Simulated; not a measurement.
All-electron atom: the magnesium ion Mg8+ in [He] 2s2. Calculated with a radial shooting solver on a logarithmic mesh with Libxc functionals: Dirac Kohn-Sham, PBEsol, spin-unpolarised, spherical densities, finite nucleus; Fermi nuclear charge, rms radius 3.057 fm.

Normalised radial functions P(r) = r R(r) (large component), r in bohr:

| r | 1s1/2 | 2s1/2 |
|---|---|---|
| 0.008237 | 0.6060 | 0.1890 |
| 0.01006 | 0.7236 | 0.2256 |
| 0.01219 | 0.8541 | 0.2660 |
| 0.01477 | 1.0026 | 0.3119 |
| 0.01804 | 1.1767 | 0.3653 |
| 0.02186 | 1.3611 | 0.4214 |
| 0.0267 | 1.5679 | 0.4833 |
| 0.03235 | 1.7748 | 0.5435 |
| 0.0392 | 1.9808 | 0.6007 |
| 0.04788 | 2.1809 | 0.6509 |
| 0.05801 | 2.3423 | 0.6821 |
| 0.07085 | 2.4572 | 0.6862 |
| 0.08585 | 2.4950 | 0.6510 |
| 0.104 | 2.4431 | 0.5648 |
| 0.1271 | 2.2814 | 0.4091 |
| 0.154 | 2.0240 | 0.1901 |
| 0.1865 | 1.6846 | -0.0940 |
| 0.2278 | 1.2822 | -0.4413 |
| 0.2761 | 0.8973 | -0.7894 |
| 0.3372 | 0.5496 | -1.1148 |
| 0.4086 | 0.2992 | -1.3318 |
| 0.495 | 0.1383 | -1.4032 |
| 0.6046 | 0.0501 | -1.2994 |
| 0.7326 | 0.0148 | -1.0546 |
| 0.8877 | 0.0032 | -0.7384 |
| 1.084 | 0.0005 | -0.4253 |
| 1.314 | 0.0000 | -0.2042 |
| 1.605 | 0.0000 | -0.0735 |
| 1.944 | 0.0000 | -0.0205 |

1s1/2: eigenvalue -1569.3 eV, 0 radial nodes, <r> = 0.130 bohr, 90 % of the charge inside 0.232 bohr. 2s1/2: eigenvalue -309.00 eV, 1 radial node at r = 0.176 bohr, <r> = 0.572 bohr, 90 % of the charge inside 0.877 bohr.

Time and hardware: the run behind this took 0.02 s on one thread (processor not recorded).
